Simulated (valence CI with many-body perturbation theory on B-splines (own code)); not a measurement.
# Sensitivity of CI+MBPT for Og XV

Calculated by valence CI with perturbative core correlation (CI+MBPT): four valence electrons over a frozen Dirac-Fock core [Rn] 5f14, a basis of 6 s, 6 p, 5 d, 5 f, 1 g functions for each j, with the one-electron correlation potential Σ1 (screened to all orders), the two-electron term Σ2, the three-electron term Σ3, Breit, model QED; selected single and double excitations, second order for the rest, scaled by the run's own slope (own B-spline code, finite nucleus).

No measured levels were compared; by estimate terms of the open shell hold to 2 to 4 % of their energy, and close levels can change places. Only levels of the ground parity were solved; by the run's estimate the other parity begins above the list, which can be wrong where configurations are misplaced. The start configuration was taken from a lighter ion of the sequence.

The reference run has the lowest level (6d3/2^4) J=0 and an ionisation energy of 254.146 eV. Its largest variational space holds 9999 state functions.

Levels are named by their leading jj configuration (3d3/2^4 stands for four electrons in 3d with j = 3/2), which in mixed levels can hold well under half, so a name can repeat and another be missing. Letters in brackets count levels of one name in rising energy.

Changed runs:
A. averaging of valence orbitals over low configurations on → off; natural orbitals for correlation on → off
B. highest l in the core sums 6 → 4; selection threshold (hartree) 2e-08 → 2e-07
C. three-electron term on → off
D. scale of Σ1 1 → 0 (bad on purpose)

Excitation energies of the reference run in cm⁻¹, and shifts in cm⁻¹:

| Level | Reference | A | B | C | D |
| --- | --- | --- | --- | --- | --- |
| (6d3/2^3 6d5/2) J=1 | 61671 | -243 | +1851 | -103 | -3230 |
| (6d3/2^3 6d5/2) J=4 | 78217 | +110 | +2077 | +58 | -3276 |
| (6d3/2^3 6d5/2) J=2 | 79074 | +23 | +2173 | +20 | -3451 |
| (6d3/2^3 6d5/2) J=3 | 83644 | +132 | +2267 | +99 | -3402 |
| (6d3/2^2 6d5/2^2) J=0 [a] | 135318 | -198 | +3680 | +28 | -6445 |
| (6d3/2^2 6d5/2^2) J=2 [a] | 135552 | -102 | +3675 | -27 | -6307 |
| (6d3/2^2 6d5/2^2) J=4 [a] | 139617 | -125 | +3840 | -39 | -6514 |
| (6d3/2^2 6d5/2^2) J=3 [a] | 140664 | -117 | +3917 | +62 | -6490 |
| (6d3/2^2 6d5/2^2) J=5 | 147163 | +61 | +3975 | +104 | -6495 |
| (6d3/2^2 6d5/2^2) J=1 | 150042 | +71 | +3926 | +68 | -6555 |
| (6d3/2^2 6d5/2^2) J=6 | 152107 | +167 | +4038 | +56 | -6526 |
| (6d3/2^2 6d5/2^2) J=3 [b] | 155428 | +229 | +4064 | +174 | -6466 |
| Ionisation energy (eV) | 254.146 | -0.050 | +0.427 | +0.022 | -2.250 |

Time and hardware: 5 timed runs behind this took 41 to 52 s of wall time each (median 50 s), on one thread of AMD EPYC 9R45 (Zen 5). The hosts were shared, so the times are rough.
